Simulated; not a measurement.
Calculated with an electronic-structure code (gas phase, PBE0-D4/def2-TZVP geometries, no zero-point term in ΔE). CBS: MP2 limit from def2 TZ/QZ plus the TZ coupled-cluster correction, frozen cores. DFT in def2-TZVPP. Each species was taken in one conformer, which may not be the lowest.

`C#C[SiH2]C[SiH3]` → `C#C[SiH2][SiH2]C`  (isomerisation)

`C#C[SiH2]C[SiH3]`:

```xyz
13

C     0.014   -3.341   -1.140
C    -0.047   -2.137   -1.086
Si   -0.134   -0.315   -0.970
C     0.115    0.242    0.793
Si    0.040    2.097    1.041
H     0.066   -4.404   -1.193
H     0.917    0.257   -1.849
H    -1.465    0.119   -1.469
H    -0.650   -0.231    1.418
H     1.087   -0.124    1.140
H     0.247    2.449    2.471
H     1.094    2.767    0.233
H    -1.284    2.621    0.612
```

`C#C[SiH2][SiH2]C`:

Cartesian coordinates in Å:
```
C 1.021 2.501 1.318
C 1.258 1.553 0.610
Si 1.533 0.079 -0.436
Si -0.251 -1.398 -0.086
C -1.887 -0.535 -0.389
H 0.822 3.342 1.942
H 1.597 0.521 -1.855
H 2.841 -0.528 -0.073
H -0.174 -1.899 1.315
H -0.093 -2.568 -0.996
H -1.983 0.335 0.264
H -1.960 -0.194 -1.424
H -2.724 -1.209 -0.191
```

Problem. Is it downhill or uphill in electronic energy at CCSD(T)/CBS, and by how much? (Estimate.)

Solution. The calculation gave: Uphill: ΔE = +1.4 kcal/mol.

Problem. What do these levels give: r2SCAN-D4, B2PLYP, SCS-MP2/def2-TZVPP, CCSD/def2-TZVPP, CCSD(T)/def2-TZVPP, HF/def2-QZVPP? (Best estimate.)

Solution. The calculation gave: r2SCAN-D4 -0.1, B2PLYP 1.3, SCS-MP2/def2-TZVPP 2.9, CCSD/def2-TZVPP 1.7, CCSD(T)/def2-TZVPP 1.5, HF/def2-QZVPP 3.0 kcal/mol.

Largest T1 diagnostic among the species: 0.012.

From PBE to PBE0 (25 % exact exchange), in def2-TZVPP and without D4, ΔE moves by +1.1 kcal/mol.

Wall times of runs on species here (13 atoms): PBE0-D4/def2-TZVPP single point (2 runs), 3.7 s each; r2SCAN-D4/def2-TZVPP single point (2 runs), 4.6 to 6 s each; PBE0-D4/def2-TZVP relaxation (2 runs), 21 to 30 s each; MP2/def2-QZVPP single point (2 runs), 27 to 31 s each; CCSD(T)/def2-TZVPP single point (2 runs), 2.6 to 3.5 min each. They ran on 4 threads of AMD EPYC 7B13 or Arm Neoverse V1. The hosts were shared, so the times are rough. The program was a development build.
